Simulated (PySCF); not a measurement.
## Removing the step error of a finite difference

System: C3H10BNO2 (SMILES CNB(OC)OC), singlet, geometry from GFN2-xTB, atoms displaced at random by about 0.03 Å a coordinate. Level: PySCF with PBE0/STO-3G, gradient. Sums are taken with unrounded values, so a last digit can differ.

Central differences of the energy along z of atom 16 gave a gradient component of 0.015997 Eh/bohr at step 0.05 and 0.012614 Eh/bohr at step 0.2 (atomic units).

Extrapolate to zero step.

The leading error of a symmetric difference goes as h², so A(h) = A0 + c h². Then c = (0.012614 - (0.015997))/(0.2² - 0.05²) = -0.0902 (atomic units) and A0 = 0.015997 - c × 0.05² = 0.016222 Eh/bohr. The analytic value from the same program and level (with grid response) is 0.016222 Eh/bohr: the smaller step missed it by -0.000225, the extrapolation by 0.000000.
